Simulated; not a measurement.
Values are calculated unless marked as measured or tabulated.
Correlation energies from several functionals, in hartree. Species: Pu58+ [Kr]; Rn [Rn]; Be3+ 1s1. Code: a radial shooting solver on a logarithmic mesh with Libxc functionals. Model: non-relativistic Kohn-Sham, r2SCAN, spin-polarised, spherical densities, point nucleus; meta-GGA in the generalised Kohn-Sham scheme. Every spin shell is full or empty, so the densities are truly spherical. Functionals are evaluated on that one density, not self-consistently.

| functional | Pu58+ | Rn | Be3+ |
|---|---|---|---|
| PW92 | -4.6828 | -8.9915 | -0.037748 |
| VWN5 | -4.6974 | -9.0270 | -0.037680 |
| PZ | -4.6999 | -9.0019 | -0.037908 |
| Wigner | -2.0049 | -4.6461 | 0 |
| Chachiyo | -4.6560 | -8.8947 | -0.037349 |
| PBE | -2.1437 | -5.3257 | -0.0062306 |
| PBEsol | -2.4727 | -5.9537 | -0.0087007 |
| LYP | -2.0507 | -4.6678 | 0 |
| P86 | -2.8132 | -5.9846 | 0.0047164 |
| TPSS | -2.1482 | -5.3234 | 0 |
| revTPSS | -2.1620 | -5.3689 | 0 |
| SCAN | -2.1692 | -5.3419 | 0 |
| B95 | -3.1815 | -6.6058 | 0 |
| Tao-Mo | -2.0761 | -5.2061 | 0 |

Timing: 3 timed runs behind this took 0.09 to 0.37 s of wall time each, on one thread (processor not recorded).
